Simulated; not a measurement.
All-electron atom: Fm97+ in [He] 2s1. Calculated with a radial shooting solver on a logarithmic mesh with Libxc functionals: Dirac Kohn-Sham, PBE, spin-unpolarised, spherical densities, finite nucleus; Fermi nuclear charge, rms radius 5.89 fm (estimated from 0.836 A^(1/3) + 0.57 fm).

Normalised radial functions P(r) = r R(r) (large component), r in bohr:

r,1s1/2,2s1/2
0.0007237,2.8666,1.2617
0.0009576,3.4016,1.4871
0.001257,3.9850,1.7265
0.001663,4.6424,1.9849
0.002183,5.3162,2.2313
0.002888,6.0080,2.4516
0.003821,6.6367,2.5933
0.005016,7.1036,2.5948
0.006637,7.3279,2.3754
0.008711,7.1867,1.8622
0.01153,6.5854,0.9538
0.01513,5.5505,-0.3050
0.02002,4.1415,-1.8666
0.02649,2.6427,-3.3909
0.03477,1.4020,-4.3950
0.046,0.5582,-4.5145
0.06038,0.1619,-3.6601
0.07989,0.0284,-2.2219
0.1049,0.0029,-0.9722
0.1387,0.0001,-0.2644

1s1/2: eigenvalue -157422 eV, 0 radial nodes, <r> = 0.0120 bohr, 90 % of the charge inside 0.0224 bohr. 2s1/2: eigenvalue -40361 eV, 1 radial node at r = 0.0143 bohr, <r> = 0.0476 bohr, 90 % of the charge inside 0.0757 bohr.

Cost: the run behind this needed 0.02 s of wall time on one thread (processor not recorded).
